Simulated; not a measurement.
All-electron atom: Zn4+ in [Ne] 3s2 3p5 3d8 4s1 (not the ground configuration).

All-electron calculation, Dirac Kohn-Sham, PBE, spin-unpolarised, spherical densities, finite nucleus; open shells are shared between the two j in proportion to 2j + 1; Fermi nuclear charge, rms radius 3.9283 fm. Program: a radial shooting solver on a logarithmic mesh with Libxc functionals.

Energy parts (eV):
part                       energy
total                  -48640.421
kinetic                 49550.887
electron-nucleus      -115376.282
Hartree                 19059.052
exchange-correlation    -1874.079

Orbitals (lengths in bohr, moments of r in powers of bohr):
| orbital | occ. | eigenvalue (eV) | <r^4> | <r^2> | small-component weight |
|---|---|---|---|---|---|
| 1s1/2 | 2 | -9607.610 | 0.00002982 | 0.003405 | 1.17e-02 |
| 2s1/2 | 2 | -1240.193 | 0.006309 | 0.06024 | 2.24e-03 |
| 2p1/2 | 2 | -1102.274 | 0.004497 | 0.04710 | 2.23e-03 |
| 2p3/2 | 4 | -1078.367 | 0.004763 | 0.04862 | 2.19e-03 |
| 3s1/2 | 2 | -205.7307 | 0.4137 | 0.5100 | 5.22e-04 |
| 3p1/2 | 1.66667 | -161.4488 | 0.5007 | 0.5435 | 4.78e-04 |
| 3p3/2 | 3.33333 | -158.1699 | 0.5276 | 0.5581 | 4.68e-04 |
| 3d3/2 | 3.2 | -83.7341 | 0.9802 | 0.6773 | 3.65e-04 |
| 3d5/2 | 4.8 | -83.2742 | 0.9975 | 0.6834 | 3.63e-04 |
| 4s1/2 | 1 | -52.9213 | 19.68 | 3.652 | 1.02e-04 |
| 4p1/2 | 0 | -42.4275 | 31.09 | 4.559 | 8.44e-05 |
| 4p3/2 | 0 | -42.0090 | 32.22 | 4.644 | 8.32e-05 |
| 4d3/2 | 0 | -27.0213 | 91.39 | 7.762 | 5.63e-05 |
| 4d5/2 | 0 | -26.9719 | 92.08 | 7.793 | 5.62e-05 |
| 5s1/2 | 0 | -23.5442 | 305.5 | 14.86 | 4.02e-05 |

The highest occupied level is 4s1/2 at -52.921 eV. Summed over all electrons, <r^2> = 13.30 bohr^2, which gives a Langevin (diamagnetic) susceptibility term of -10.5 x 10^-6 cm^3/mol. The electron density at the nucleus is 2.511e+04 e/bohr^3. The density falls to 0.001 e/bohr^3 at r = 2.97 bohr.

The run behind this took 0.11 s of wall time on one thread (processor not recorded).
